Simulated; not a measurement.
**Molecular dynamics of BClFH$_{3}$OS**

input.yaml

```yaml
crystal:
  periodic: [false, false, false]
  atoms:
    - { symbol: B, position_ang: [0.094832, 0.22388, 0.124302] }
    - { symbol: Cl, position_ang: [-0.301895, -0.59776, 2.148483] }
    - { symbol: F, position_ang: [1.404082, 0.043308, -0.096938] }
    - { symbol: O, position_ang: [-0.801299, -0.298827, -0.759456] }
    - { symbol: H, position_ang: [-1.736166, -0.191276, -0.52148] }
    - { symbol: S, position_ang: [-0.274933, 2.111739, 0.826827] }
    - { symbol: H, position_ang: [1.030916, 2.353735, 1.130582] }
    - { symbol: H, position_ang: [-0.414636, 0.985302, 1.989382] }
basis:
  gaussian: { orbitals: def2-SVP }
hamiltonian:
  xc: pbe
md:
  timestep: 0.5
  n_steps: 200
  ensemble: nve
  temperature: 300.0
  initial_velocities: maxwell_boltzmann
  seed: 5353
```

Run as:

```bash
$ dft run input.yaml --threads 2 --pin off --max-ram 3072MiB --backend cpu --events-out ev --progress --plain --runs-dir out
```

It starts at the highest image of a converged band. Of that band: The profile has 2 maxima (images 3, 5) with wells between them (image 4): this band takes more than one step, which may be the mechanism or a detour left from its start path. A vibrational analysis at the climbing image gives one clearly imaginary mode, 607i cm⁻¹: a first-order saddle point.

Output, in part (one step line in 4, the closing report, with atoms numbered from 0):

```
md step     0: t =     0.00 fs  T =   300.0 K  F+E_penalty+E_count = -28823.28781445 eV  E_kin = 0.232668 eV  conserved = -28823.05514645 eV  (27 SCF iters)
md step     4: t =     2.00 fs  T =   232.9 K  F+E_penalty+E_count = -28823.23428304 eV  E_kin = 0.180666 eV  conserved = -28823.05361752 eV  (25 SCF iters)
md step     8: t =     4.00 fs  T =   252.9 K  F+E_penalty+E_count = -28823.25104186 eV  E_kin = 0.196101 eV  conserved = -28823.05494054 eV  (26 SCF iters)
md step    12: t =     6.00 fs  T =   188.7 K  F+E_penalty+E_count = -28823.20023325 eV  E_kin = 0.146353 eV  conserved = -28823.05388048 eV  (26 SCF iters)
md step    16: t =     8.00 fs  T =   201.5 K  F+E_penalty+E_count = -28823.21087176 eV  E_kin = 0.156245 eV  conserved = -28823.05462654 eV  (26 SCF iters)
md step    20: t =    10.00 fs  T =   161.4 K  F+E_penalty+E_count = -28823.17914880 eV  E_kin = 0.125184 eV  conserved = -28823.05396462 eV  (28 SCF iters)
md step    24: t =    12.00 fs  T =   199.3 K  F+E_penalty+E_count = -28823.20929493 eV  E_kin = 0.154605 eV  conserved = -28823.05469006 eV  (26 SCF iters)
md step    28: t =    14.00 fs  T =   207.5 K  F+E_penalty+E_count = -28823.21512900 eV  E_kin = 0.160909 eV  conserved = -28823.05422042 eV  (25 SCF iters)
md step    32: t =    16.00 fs  T =   228.5 K  F+E_penalty+E_count = -28823.23121023 eV  E_kin = 0.177208 eV  conserved = -28823.05400179 eV  (25 SCF iters)
md step    36: t =    18.00 fs  T =   305.2 K  F+E_penalty+E_count = -28823.29173912 eV  E_kin = 0.236669 eV  conserved = -28823.05507002 eV  (25 SCF iters)
md step    40: t =    20.00 fs  T =   274.9 K  F+E_penalty+E_count = -28823.26721686 eV  E_kin = 0.213164 eV  conserved = -28823.05405237 eV  (25 SCF iters)
md step    44: t =    22.00 fs  T =   302.3 K  F+E_penalty+E_count = -28823.28892417 eV  E_kin = 0.234429 eV  conserved = -28823.05449530 eV  (25 SCF iters)
md step    48: t =    24.00 fs  T =   345.4 K  F+E_penalty+E_count = -28823.32194981 eV  E_kin = 0.267911 eV  conserved = -28823.05403899 eV  (26 SCF iters)
md step    52: t =    26.00 fs  T =   455.3 K  F+E_penalty+E_count = -28823.40843079 eV  E_kin = 0.353131 eV  conserved = -28823.05529961 eV  (25 SCF iters)
md step    56: t =    28.00 fs  T =   389.6 K  F+E_penalty+E_count = -28823.35578209 eV  E_kin = 0.302144 eV  conserved = -28823.05363791 eV  (25 SCF iters)
md step    60: t =    30.00 fs  T =   465.9 K  F+E_penalty+E_count = -28823.41603304 eV  E_kin = 0.361307 eV  conserved = -28823.05472640 eV  (25 SCF iters)
md step    64: t =    32.00 fs  T =   539.5 K  F+E_penalty+E_count = -28823.47294750 eV  E_kin = 0.418397 eV  conserved = -28823.05455025 eV  (25 SCF iters)
md step    68: t =    34.00 fs  T =   557.0 K  F+E_penalty+E_count = -28823.48670729 eV  E_kin = 0.432002 eV  conserved = -28823.05470504 eV  (25 SCF iters)
md step    72: t =    36.00 fs  T =   545.7 K  F+E_penalty+E_count = -28823.47742534 eV  E_kin = 0.423206 eV  conserved = -28823.05421959 eV  (26 SCF iters)
md step    76: t =    38.00 fs  T =   635.4 K  F+E_penalty+E_count = -28823.54774282 eV  E_kin = 0.492799 eV  conserved = -28823.05494346 eV  (26 SCF iters)
md step    80: t =    40.00 fs  T =   629.9 K  F+E_penalty+E_count = -28823.54331913 eV  E_kin = 0.488496 eV  conserved = -28823.05482283 eV  (26 SCF iters)
md step    84: t =    42.00 fs  T =   553.2 K  F+E_penalty+E_count = -28823.48253160 eV  E_kin = 0.429055 eV  conserved = -28823.05347619 eV  (26 SCF iters)
md step    88: t =    44.00 fs  T =   691.7 K  F+E_penalty+E_count = -28823.59199183 eV  E_kin = 0.536470 eV  conserved = -28823.05552141 eV  (27 SCF iters)
md step    92: t =    46.00 fs  T =   645.1 K  F+E_penalty+E_count = -28823.55455357 eV  E_kin = 0.500324 eV  conserved = -28823.05422949 eV  (25 SCF iters)
md step    96: t =    48.00 fs  T =   634.2 K  F+E_penalty+E_count = -28823.54634945 eV  E_kin = 0.491878 eV  conserved = -28823.05447108 eV  (26 SCF iters)
md step   100: t =    50.00 fs  T =   690.6 K  F+E_penalty+E_count = -28823.59027950 eV  E_kin = 0.535603 eV  conserved = -28823.05467667 eV  (26 SCF iters)
md step   104: t =    52.00 fs  T =   717.4 K  F+E_penalty+E_count = -28823.61120456 eV  E_kin = 0.556399 eV  conserved = -28823.05480534 eV  (26 SCF iters)
md step   108: t =    54.00 fs  T =   682.7 K  F+E_penalty+E_count = -28823.58321494 eV  E_kin = 0.529511 eV  conserved = -28823.05370349 eV  (26 SCF iters)
md step   112: t =    56.00 fs  T =   815.2 K  F+E_penalty+E_count = -28823.68751191 eV  E_kin = 0.632263 eV  conserved = -28823.05524862 eV  (26 SCF iters)
md step   116: t =    58.00 fs  T =   807.6 K  F+E_penalty+E_count = -28823.68115990 eV  E_kin = 0.626314 eV  conserved = -28823.05484542 eV  (26 SCF iters)
md step   120: t =    60.00 fs  T =   748.0 K  F+E_penalty+E_count = -28823.63374349 eV  E_kin = 0.580153 eV  conserved = -28823.05359085 eV  (28 SCF iters)
md step   124: t =    62.00 fs  T =   877.8 K  F+E_penalty+E_count = -28823.73653603 eV  E_kin = 0.680769 eV  conserved = -28823.05576691 eV  (28 SCF iters)
md step   128: t =    64.00 fs  T =   808.4 K  F+E_penalty+E_count = -28823.68084671 eV  E_kin = 0.626999 eV  conserved = -28823.05384776 eV  (28 SCF iters)
md step   132: t =    66.00 fs  T =   841.3 K  F+E_penalty+E_count = -28823.70708715 eV  E_kin = 0.652488 eV  conserved = -28823.05459868 eV  (28 SCF iters)
md step   136: t =    68.00 fs  T =   898.1 K  F+E_penalty+E_count = -28823.75087613 eV  E_kin = 0.696498 eV  conserved = -28823.05437801 eV  (28 SCF iters)
md step   140: t =    70.00 fs  T =   951.1 K  F+E_penalty+E_count = -28823.79296684 eV  E_kin = 0.737668 eV  conserved = -28823.05529872 eV  (26 SCF iters)
md step   144: t =    72.00 fs  T =   863.6 K  F+E_penalty+E_count = -28823.72347837 eV  E_kin = 0.669770 eV  conserved = -28823.05370817 eV  (26 SCF iters)
md step   148: t =    74.00 fs  T =   921.4 K  F+E_penalty+E_count = -28823.77017920 eV  E_kin = 0.714639 eV  conserved = -28823.05554049 eV  (26 SCF iters)
md step   152: t =    76.00 fs  T =   806.0 K  F+E_penalty+E_count = -28823.67937026 eV  E_kin = 0.625116 eV  conserved = -28823.05425384 eV  (29 SCF iters)
md step   156: t =    78.00 fs  T =   727.8 K  F+E_penalty+E_count = -28823.61828798 eV  E_kin = 0.564424 eV  conserved = -28823.05386440 eV  (27 SCF iters)
md step   160: t =    80.00 fs  T =   792.1 K  F+E_penalty+E_count = -28823.66945447 eV  E_kin = 0.614345 eV  conserved = -28823.05510904 eV  (26 SCF iters)
md step   164: t =    82.00 fs  T =   775.4 K  F+E_penalty+E_count = -28823.65584550 eV  E_kin = 0.601365 eV  conserved = -28823.05448087 eV  (27 SCF iters)
md step   168: t =    84.00 fs  T =   783.9 K  F+E_penalty+E_count = -28823.66225965 eV  E_kin = 0.607938 eV  conserved = -28823.05432144 eV  (27 SCF iters)
md step   172: t =    86.00 fs  T =   847.2 K  F+E_penalty+E_count = -28823.71155334 eV  E_kin = 0.657061 eV  conserved = -28823.05449229 eV  (27 SCF iters)
md step   176: t =    88.00 fs  T =   908.5 K  F+E_penalty+E_count = -28823.75977567 eV  E_kin = 0.704590 eV  conserved = -28823.05518546 eV  (27 SCF iters)
md step   180: t =    90.00 fs  T =   852.9 K  F+E_penalty+E_count = -28823.71500970 eV  E_kin = 0.661479 eV  conserved = -28823.05353108 eV  (25 SCF iters)
md step   184: t =    92.00 fs  T =   953.7 K  F+E_penalty+E_count = -28823.79501842 eV  E_kin = 0.739615 eV  conserved = -28823.05540320 eV  (27 SCF iters)
md step   188: t =    94.00 fs  T =   886.1 K  F+E_penalty+E_count = -28823.74165784 eV  E_kin = 0.687191 eV  conserved = -28823.05446653 eV  (26 SCF iters)
md step   192: t =    96.00 fs  T =   840.2 K  F+E_penalty+E_count = -28823.70576314 eV  E_kin = 0.651602 eV  conserved = -28823.05416114 eV  (27 SCF iters)
md step   196: t =    98.00 fs  T =   867.1 K  F+E_penalty+E_count = -28823.72761765 eV  E_kin = 0.672513 eV  conserved = -28823.05510430 eV  (28 SCF iters)
md step   200: t =   100.00 fs  T =   811.3 K  F+E_penalty+E_count = -28823.68360695 eV  E_kin = 0.629205 eV  conserved = -28823.05440191 eV  (28 SCF iters)
Total energy: -28823.68363737 eV, -1059.2508362788 hartree
Atom 0 at     0.213123     0.753504    -0.358925 Å, force    -0.474203    -0.512605    -0.001592 eV/Å
Atom 1 at    -0.421429    -1.199419     2.865597 Å, force     0.154048     1.291109    -0.731734 eV/Å
Atom 2 at     1.425270     0.249571    -0.310399 Å, force     1.040723    -0.138362     0.084448 eV/Å
Atom 3 at    -0.755206     0.006006    -0.933570 Å, force     0.838800    -0.539026    -0.334669 eV/Å
Atom 4 at    -1.525213     0.557039    -0.910330 Å, force    -1.665446     0.393216    -0.208124 eV/Å
Atom 5 at    -0.227937     2.327961     0.421794 Å, force    -0.234379     0.352551     0.218449 eV/Å
Atom 6 at     1.010467     2.474903     0.909496 Å, force     0.516036     0.307099     0.259790 eV/Å
Atom 7 at    -0.295539    -0.007362     2.230685 Å, force    -0.175578    -1.153983     0.713431 eV/Å
Dipole moment:    -0.120040     0.523210    -0.135547 e Å
```

The run went to its last step. The conserved energy stayed within 0.24 meV per atom of its start (net change 0.093 meV per atom), so the integration is sound. The kinetic energy rose, since the run started high on the potential surface and went downhill. It ends in pieces (BFH2OS + ClH), so much of that is their flight and rotation, not heat. A run of 0.1 ps of so small a system gives no equilibrium averages. The orbitals stay closed-shell, which can raise the energy where a bond breaks towards radicals; this wasn't checked here.

Between its relaxed ends the band would form B1–S6, Cl2–H8 and break B1–Cl2, S6–H8. These pairs go: B1–S6 2.05 → 1.81 Å, Cl2–H8 1.60 → 1.36 Å, B1–Cl2 2.22 → 3.82 Å, S6–H8 1.62 → 2.95 Å. In the last frame they stand as after the step (other bonds may differ from the relaxed reactants and products). It ends as BFH2OS + ClH. Pairs count as bonded within 1.25 times the sum of covalent radii (0.12 Å more for H–H).

Last frame:

```xyz
8
Properties=species:S:1:pos:R:3
B 0.213 0.753 -0.359
Cl -0.421 -1.199 2.866
F 1.425 0.250 -0.310
O -0.755 0.006 -0.934
H -1.525 0.557 -0.910
S -0.228 2.328 0.422
H 1.010 2.475 0.909
H -0.295 -0.007 2.231
```

Run time: 4.7 min on 2 threads of Arm Neoverse V1, on a shared host, peak memory 0.12 GiB.
